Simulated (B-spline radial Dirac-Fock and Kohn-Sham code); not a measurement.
Relativistic shifts of the levels of Mt⁹⁷⁺

System: Mt⁹⁷⁺, [Ne] 3s2 (predicted ground configuration).

Both columns are ΔSCF binding energies of the configuration average from an atomic code on a B-spline grid: non-relativistic Hartree-Fock with a point nucleus, and Dirac-Fock with a finite nucleus and the Coulomb interaction alone, averaged over the two j levels with weights 2j+1.

| shell | Hartree-Fock (eV) | Dirac-Fock (eV) | shift (eV) | shift (%) |
| --- | --- | --- | --- | --- |
| 1s | 154066.3 | 189957.5 | +35891.16 | +23.30 |
| 2s | 35804.1 | 46627.7 | +10823.58 | +30.23 |
| 2p | 35199.9 | 39352.4 | +4152.54 | +11.80 |
| 3s | 15282.8 | 18719.6 | +3436.79 | +22.49 |

Relativity binds 1s, 2s, 2p, 3s more strongly, among those listed most of all 2s in relative terms.

Values without a named source are computed, but for edge energies of neutral atoms, which are taken from tables.
